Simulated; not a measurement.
# Nudged elastic band run: ClH$_{7}$O$_{2}$SiSn

Input file:

```yaml
crystal:
  periodic: [false, false, false]
  atoms:
    - { symbol: Sn, position_ang: [0.554118, -0.194855, 0.145207] }
    - { symbol: H, position_ang: [1.045557, -0.079861, 1.761724] }
    - { symbol: O, position_ang: [1.925344, 0.350021, -1.162655] }
    - { symbol: H, position_ang: [2.125099, -0.367326, -1.778] }
    - { symbol: O, position_ang: [-1.00654, 0.980126, -0.126668] }
    - { symbol: H, position_ang: [-1.193685, 1.141746, -1.059987] }
    - { symbol: Cl, position_ang: [-0.01051, -2.384588, -0.483406] }
    - { symbol: Si, position_ang: [-3.230054, -0.32912, 1.414837] }
    - { symbol: H, position_ang: [-3.356862, -0.770132, -0.00281] }
    - { symbol: H, position_ang: [-4.276025, -1.033066, 2.222467] }
    - { symbol: H, position_ang: [-3.432671, 1.139722, 1.55157] }
    - { symbol: H, position_ang: [-1.899871, -0.730266, 1.967624] }
basis:
  gaussian: { orbitals: def2-SVP }
hamiltonian:
  xc: pbe0
  dispersion: d4
neb:
  order_check: false
  images: 7
  f_tol: 0.03
  max_iterations: 60
  spring: { min: 2.0, max: 10.0 }
  final_atoms:
    - { symbol: Sn, position_ang: [-0.8099768, -0.33344432, -0.56397514] }
    - { symbol: H, position_ang: [0.15547575, 0.10420411, 2.65148639] }
    - { symbol: O, position_ang: [0.87543457, -0.51728237, 0.45304967] }
    - { symbol: H, position_ang: [1.63941418, -0.19328195, -0.04012948] }
    - { symbol: O, position_ang: [-0.64350679, 1.35105399, -1.58873477] }
    - { symbol: H, position_ang: [-0.67170705, 1.18852813, -2.54007888] }
    - { symbol: Cl, position_ang: [-0.83538813, -1.99734785, -2.24315789] }
    - { symbol: Si, position_ang: [-2.78675584, -0.51709093, 1.05224607] }
    - { symbol: H, position_ang: [-4.00340852, -0.79484507, 0.23850068] }
    - { symbol: H, position_ang: [-2.50139922, -1.641395, 1.98533568] }
    - { symbol: H, position_ang: [-2.91799614, 0.77495397, 1.78031894] }
    - { symbol: H, position_ang: [-0.256286, 0.29834829, 3.26504173] }
  initial_path:
    images:
      - { positions_ang: [[0.554118, -0.194855, 0.145207], [1.045557, -0.079861, 1.761724], [1.925344, 0.350021, -1.162655], [2.125099, -0.367326, -1.778], [-1.00654, 0.980126, -0.126668], [-1.193685, 1.141746, -1.059987], [-0.01051, -2.384588, -0.483406], [-3.230054, -0.32912, 1.414837], [-3.356862, -0.770132, -0.00281], [-4.276025, -1.033066, 2.222467], [-3.432671, 1.139722, 1.55157], [-1.899871, -0.730266, 1.967624]] }
      - { positions_ang: [[0.41478513, -0.1476841, 0.10587842], [0.79668982, -0.1087203, 1.83845184], [1.90061664, 0.25886339, -1.05082818], [2.11940159, -0.51628593, -1.56493786], [-0.97483515, 1.15468827, -0.21803676], [-1.35805086, 1.23225491, -0.97161955], [-0.31643159, -2.25076885, -0.60109803], [-3.07525077, -0.36246974, 1.28613784], [-3.34502764, -0.91160308, -0.0116677], [-3.84788457, -1.04949602, 2.22016831], [-3.40481433, 1.05703244, 1.41404382], [-1.66529826, -0.63341, 2.00341084]] }
      - { positions_ang: [[0.27545227, -0.1005132, 0.06654985], [0.54782264, -0.13757959, 1.91517967], [1.87588928, 0.16770579, -0.93900135], [2.11370418, -0.66524586, -1.35187572], [-0.9431303, 1.32925054, -0.30940551], [-1.52241672, 1.32276381, -0.8832521], [-0.62235319, -2.1169497, -0.71879005], [-2.92044754, -0.39581948, 1.15743869], [-3.33319329, -1.05307416, -0.02052541], [-3.41974414, -1.06592604, 2.21786961], [-3.37695766, 0.97434289, 1.27651765], [-1.43072553, -0.53655399, 2.03919768]] }
      - { positions_ang: [[0.1361194, -0.05334231, 0.02722127], [0.29895546, -0.16643889, 1.99190751], [1.85116193, 0.07654818, -0.82717453], [2.10800677, -0.81420579, -1.13881357], [-0.91142544, 1.50381281, -0.40077427], [-1.68678259, 1.41327272, -0.79488465], [-0.92827478, -1.98313055, -0.83648208], [-2.76564432, -0.42916921, 1.02873953], [-3.32135893, -1.19454525, -0.02938311], [-2.99160372, -1.08235606, 2.21557092], [-3.34910099, 0.89165333, 1.13899147], [-1.19615279, -0.43969799, 2.07498452]] }
      - { positions_ang: [[-0.00321346, -0.00617141, -0.01210731], [0.05008829, -0.19529818, 2.06863535], [1.82643457, -0.01460943, -0.71534771], [2.10230936, -0.96316572, -0.92575143], [-0.87972059, 1.67837507, -0.49214302], [-1.85114845, 1.50378162, -0.7065172], [-1.23419638, -1.8493114, -0.95417411], [-2.61084109, -0.46251895, 0.90004037], [-3.30952458, -1.33601633, -0.03824082], [-2.56346329, -1.09878607, 2.21327222], [-3.32124431, 0.80896377, 1.00146529], [-0.96158006, -0.34284199, 2.11077136]] }
      - { positions_ang: [[-0.2049043, -0.08798964, -0.15007427], [0.07643515, -0.12042261, 2.21434811], [1.58868457, -0.14027766, -0.42324836], [1.98658557, -0.77069477, -0.70434594], [-0.82066714, 1.5965448, -0.76629096], [-1.5562881, 1.42496825, -1.16490762], [-1.13449432, -1.88632051, -1.27642006], [-2.65481978, -0.47616195, 0.93809179], [-3.48299556, -1.20072351, 0.03094456], [-2.54794727, -1.23443831, 2.15628809], [-3.22043227, 0.80046132, 1.1961787], [-0.78525655, -0.18254442, 2.39933896]] }
      - { positions_ang: [[-0.40659513, -0.16980787, -0.28804122], [0.10278202, -0.04554704, 2.36006087], [1.35093457, -0.2659459, -0.13114902], [1.87086177, -0.57822383, -0.48294045], [-0.76161369, 1.51471453, -1.0404389], [-1.26142775, 1.34615488, -1.62329804], [-1.03479226, -1.92332962, -1.598666], [-2.69879846, -0.48980494, 0.97614322], [-3.65646655, -1.0654307, 0.10012993], [-2.53243125, -1.37009054, 2.09930395], [-3.11962023, 0.79195887, 1.39089211], [-0.60893303, -0.02224685, 2.68790655]] }
      - { positions_ang: [[-0.60828597, -0.2516261, -0.42600818], [0.12912889, 0.02932854, 2.50577363], [1.11318457, -0.39161413, 0.16095033], [1.75513798, -0.38575289, -0.26153497], [-0.70256024, 1.43288426, -1.31458683], [-0.9665674, 1.26734151, -2.08168846], [-0.9350902, -1.96033874, -1.92091195], [-2.74277715, -0.50344793, 1.01419464], [-3.82993754, -0.93013788, 0.16931531], [-2.51691524, -1.50574277, 2.04231982], [-3.01880818, 0.78345642, 1.58560553], [-0.43260952, 0.13805072, 2.97647414]] }
      - { positions_ang: [[-0.8099768, -0.33344432, -0.56397514], [0.15547575, 0.10420411, 2.65148639], [0.87543457, -0.51728237, 0.45304967], [1.63941418, -0.19328195, -0.04012948], [-0.64350679, 1.35105399, -1.58873477], [-0.67170705, 1.18852813, -2.54007888], [-0.83538813, -1.99734785, -2.24315789], [-2.78675584, -0.51709093, 1.05224607], [-4.00340852, -0.79484507, 0.23850068], [-2.50139922, -1.641395, 1.98533568], [-2.91799614, 0.77495397, 1.78031894], [-0.256286, 0.29834829, 3.26504173]] }
```

Run as:

```bash
$ dft run input.yaml --threads 4 --pin off --max-ram 5120MiB --backend cpu --events-out ev --progress --plain --runs-dir out
```

Output, in part (warnings, iteration lines, the closing report on the highest movable image, with atoms numbered from 0):

```
NEB end point (image 0): max|allowed force component| = 1.708e-2 eV/Å (the criterion of neb.relax_end_points is 1.000e-2)
NEB end point (image 8): max|allowed force component| = 1.005e-2 eV/Å (the criterion of neb.relax_end_points is 1.000e-2)
NEB iter   1: max|band force component| = 2.811e1 eV/Å  barrier→ = 6.6701 eV  barrier← = 6.8102 eV  Δτ_max = 0.2000 Å  (265 SCF iters)
NEB iter   2: max|band force component| = 4.690e0 eV/Å  barrier→ = 3.2016 eV  barrier← = 3.3417 eV  Δτ_max = 0.2000 Å  (226 SCF iters)
NEB iter   3: max|band force component| = 2.093e0 eV/Å  barrier→ = 2.8015 eV  barrier← = 2.9416 eV  Δτ_max = 0.1990 Å  (211 SCF iters)
NEB iter   4: max|band force component| = 9.041e-1 eV/Å  barrier→ = 2.8468 eV  barrier← = 2.9869 eV  Δτ_max = 0.2000 Å  (209 SCF iters)
NEB iter   5: max|band force component| = 6.346e-1 eV/Å  barrier→ = 2.8560 eV  barrier← = 2.9961 eV  Δτ_max = 0.2000 Å  (202 SCF iters)
NEB iter   6: max|band force component| = 1.967e0 eV/Å  barrier→ = 2.8582 eV  barrier← = 2.9983 eV  Δτ_max = 0.1008 Å  (205 SCF iters)
NEB iter   7: max|band force component| = 1.016e0 eV/Å  barrier→ = 2.7912 eV  barrier← = 2.9313 eV  Δτ_max = 0.0996 Å  (207 SCF iters)
NEB iter   8: max|band force component| = 1.840e0 eV/Å  barrier→ = 2.7345 eV  barrier← = 2.8747 eV  CI = image 4  Δτ_max = 0.2000 Å  (208 SCF iters)
NEB iter   9: max|band force component| = 1.425e0 eV/Å  barrier→ = 2.9443 eV  barrier← = 3.0844 eV  CI = image 4  Δτ_max = 0.1981 Å  (209 SCF iters)
NEB iter  10: max|band force component| = 7.029e-1 eV/Å  barrier→ = 3.0217 eV  barrier← = 3.1619 eV  CI = image 4  Δτ_max = 0.0946 Å  (211 SCF iters)
NEB iter  11: max|band force component| = 3.709e-1 eV/Å  barrier→ = 3.0682 eV  barrier← = 3.2083 eV  CI = image 4  Δτ_max = 0.0952 Å  (214 SCF iters)
NEB iter  12: max|band force component| = 1.506e-1 eV/Å  barrier→ = 3.0556 eV  barrier← = 3.1957 eV  CI = image 4  Δτ_max = 0.1066 Å  (218 SCF iters)
NEB iter  13: max|band force component| = 7.151e-1 eV/Å  barrier→ = 3.0518 eV  barrier← = 3.1919 eV  CI = image 4  Δτ_max = 0.0532 Å  (214 SCF iters)
NEB iter  14: max|band force component| = 9.559e-2 eV/Å  barrier→ = 3.0502 eV  barrier← = 3.1903 eV  CI = image 4  Δτ_max = 0.0490 Å  (217 SCF iters)
NEB iter  15: max|band force component| = 5.952e-2 eV/Å  barrier→ = 3.0484 eV  barrier← = 3.1885 eV  CI = image 4  Δτ_max = 0.0886 Å  (214 SCF iters)
NEB iter  16: max|band force component| = 1.382e-1 eV/Å  barrier→ = 3.0453 eV  barrier← = 3.1854 eV  CI = image 4  Δτ_max = 0.0444 Å  (207 SCF iters)
NEB iter  17: max|band force component| = 9.895e-2 eV/Å  barrier→ = 3.0433 eV  barrier← = 3.1834 eV  CI = image 4  Δτ_max = 0.0444 Å  (216 SCF iters)
NEB iter  18: max|band force component| = 6.448e-2 eV/Å  barrier→ = 3.0411 eV  barrier← = 3.1812 eV  CI = image 4  Δτ_max = 0.0814 Å  (213 SCF iters)
NEB iter  19: max|band force component| = 5.619e-2 eV/Å  barrier→ = 3.0376 eV  barrier← = 3.1777 eV  CI = image 4  Δτ_max = 0.0661 Å  (210 SCF iters)
NEB iter  20: max|band force component| = 7.103e-2 eV/Å  barrier→ = 3.0350 eV  barrier← = 3.1751 eV  CI = image 4  Δτ_max = 0.0331 Å  (211 SCF iters)
NEB iter  21: max|band force component| = 5.972e-2 eV/Å  barrier→ = 3.0339 eV  barrier← = 3.1740 eV  CI = image 4  Δτ_max = 0.0331 Å  (212 SCF iters)
NEB iter  22: max|band force component| = 3.967e-2 eV/Å  barrier→ = 3.0330 eV  barrier← = 3.1731 eV  CI = image 4  Δτ_max = 0.0332 Å  (214 SCF iters)
NEB iter  23: max|band force component| = 1.600e-2 eV/Å  barrier→ = 3.0322 eV  barrier← = 3.1723 eV  CI = image 4  Δτ_max = 0.0479 Å  (214 SCF iters)
NEB iter  24: max|band force component| = 4.273e-1 eV/Å  barrier→ = 3.0314 eV  barrier← = 3.1715 eV  CI = image 4  Δτ_max = 0.0663 Å  (29 SCF iters)
NEB iter  25: max|band force component| = 1.900e-1 eV/Å  barrier→ = 3.0310 eV  barrier← = 3.1711 eV  CI = image 4  Δτ_max = 0.0413 Å  (213 SCF iters)
NEB iter  26: max|band force component| = 3.049e-2 eV/Å  barrier→ = 3.0308 eV  barrier← = 3.1709 eV  CI = image 4  Δτ_max = 0.0205 Å  (214 SCF iters)
NEB iter  27: max|band force component| = 2.639e-2 eV/Å  barrier→ = 3.0306 eV  barrier← = 3.1707 eV  CI = image 4  Δτ_max = 0.0000 Å  (365 SCF iters)
Total energy: -30416.63572508 eV, -1117.7907457606 hartree
Atom 0 at    -0.183764    -0.161521    -0.109505 Å, force    -0.001094    -0.006412    -0.000210 eV/Å
Atom 1 at     0.220423    -0.009769     1.798986 Å, force     0.001503    -0.002046     0.000916 eV/Å
Atom 2 at     1.679071     0.019151    -0.736840 Å, force     0.002135     0.000321     0.002169 eV/Å
Atom 3 at     2.095607    -0.852025    -0.775350 Å, force    -0.001357     0.000226     0.000264 eV/Å
Atom 4 at    -0.819280     1.562569    -0.815128 Å, force     0.003643     0.006676    -0.006317 eV/Å
Atom 5 at    -1.782935     1.618700    -0.783923 Å, force    -0.003806    -0.005537     0.001702 eV/Å
Atom 6 at    -0.508733    -2.453324    -0.603602 Å, force     0.000402     0.005829    -0.000737 eV/Å
Atom 7 at    -2.761290    -0.423024     1.151562 Å, force     0.002816    -0.005460     0.000949 eV/Å
Atom 8 at    -3.504726    -0.511862    -0.149899 Å, force    -0.000359     0.001352     0.000239 eV/Å
Atom 9 at    -3.019451    -1.673540     1.929038 Å, force    -0.003344    -0.000253     0.000546 eV/Å
Atom 10 at    -3.316684     0.758741     1.889492 Å, force     0.002098     0.001324     0.001186 eV/Å
Atom 11 at    -0.854338    -0.151695     1.655071 Å, force    -0.002639     0.003981    -0.000710 eV/Å
Dipole moment:    -0.184672    -0.132236     0.244895 e Å
```

The forces met the threshold. The band force fell under the threshold earlier too, but the program's further tests of the path sent the band on. Neighbouring images differ by up to 1.3 eV, so the band resolves the path poorly. Another band between the same ends (7 images) ends at a top of the same energy, where a vibrational analysis finds 1 clearly imaginary mode. The orbitals stay closed-shell, which can raise the energy where a bond breaks towards radicals; this wasn't checked here.

Final band (atoms are numbered from 1 in the order of the input):

```
image  path coordinate (Å)  energy (eV)  Sn1–H2 (Å)  Si8–H12 (Å)  Sn1–Si8 (Å)
    0                 0.00         0.00        1.69         1.50         3.99
    1                 1.79         0.11        1.70         1.49         3.73
    2                 2.92         0.62        1.71         1.49         3.35
    3                 3.50         1.92        1.79         1.66         3.02
    4                 3.91         3.03        1.96         1.99         2.88
    5                 4.42         1.83        2.26         2.35         2.73
    6                 5.18         0.81        2.59         2.70         2.60
    7                 6.43         0.12        2.89         3.07         2.56
    8                 8.65        -0.14        3.39         3.46         2.56
```

Run time: 7.3 min on 4 threads of Arm Neoverse V2 (shared host), peak memory 0.38 GiB.
